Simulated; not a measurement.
Values are calculated unless marked as measured or tabulated.
Species: Re+. Configuration: [Xe] 4f14 5d5 6s1. Code: a radial shooting solver on a logarithmic mesh with Libxc functionals. Model: Dirac Kohn-Sham, XLYP, spin-unpolarised, spherical densities, point nucleus; open shells fill j = l - 1/2 first.

Spin-orbit splittings of the eigenvalues, e(l+1/2) - e(l-1/2), with zeta = 2 splitting/(2l+1) and mean radii in bohr:

| shell | occ. | splitting (eV) | zeta (eV) | <r> j=l-1/2 | <r> j=l+1/2 |
|---|---|---|---|---|---|
| 2p | 6 | 1440 | 960.3 | 0.06246 | 0.07053 |
| 3p | 6 | 312.8 | 208.5 | 0.1869 | 0.2019 |
| 3d | 10 | 67.89 | 27.16 | 0.1765 | 0.1811 |
| 4p | 6 | 73.01 | 48.67 | 0.4450 | 0.4784 |
| 4d | 10 | 13.49 | 5.394 | 0.4934 | 0.5048 |
| 4f | 14 | 2.511 | 0.7176 | 0.5764 | 0.5853 |
| 5p | 6 | 10.97 | 7.315 | 1.138 | 1.241 |
| 5d | 5 | 0.9121 | 0.3648 | 1.830 | 1.903 |
| 6p | 0 | 0.8282 | 0.5521 | 3.644 | 3.968 |

The run behind this took 0.22 s of wall time on one thread (processor not recorded).
